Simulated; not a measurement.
Polarisability of neutral dubnium, [Rn] 5f14 6d3 7s2, at imaginary frequency. Method: scalar-relativistic Kohn-Sham, LB94 model potential, spin-unpolarised, spherical densities, finite nucleus; Fermi nuclear charge, rms radius 5.96 fm (estimated from 0.836 A^(1/3) + 0.57 fm); computed with a radial shooting solver on a logarithmic mesh with Libxc functionals. Response by self-consistent Sternheimer equations with the Hartree and adiabatic LDA kernel, the relativistic mass of each level held fixed and spin-orbit coupling left out.

| w (hartree) | alpha1(iw) (bohr^3) |
|---|---|
| 0.00266 | 58.82 |
| 0.0143 | 58.53 |
| 0.0360 | 57.03 |
| 0.0697 | 53.03 |
| 0.118 | 46.13 |
| 0.186 | 37.21 |
| 0.280 | 27.77 |
| 0.413 | 19.38 |
| 0.605 | 12.86 |
| 0.892 | 8.220 |
| 1.35 | 5.045 |
| 2.12 | 2.896 |
| 3.59 | 1.467 |
| 6.94 | 0.5753 |
| 17.5 | 0.1296 |

Static values: alpha1 = 58.83 bohr^3 (8.718 angstrom^3; uncoupled 116.9). C6 = 717.8, triple-dipole C9 = 28490 atomic units. One-pole (London) frequency 4 C6 / (3 alpha1^2) = 0.276 hartree, against 0.265 for minus the highest occupied eigenvalue. Recommended static value: 42 bohr^3 (Schwerdtfeger and Nagle, 2023 table).

Beside tabulated values, note that spin-unpolarised runs miss the spin-polarisation part of the exchange energy of open shells.

The calculation behind this took 1.2 s of wall time on one thread (processor not recorded).
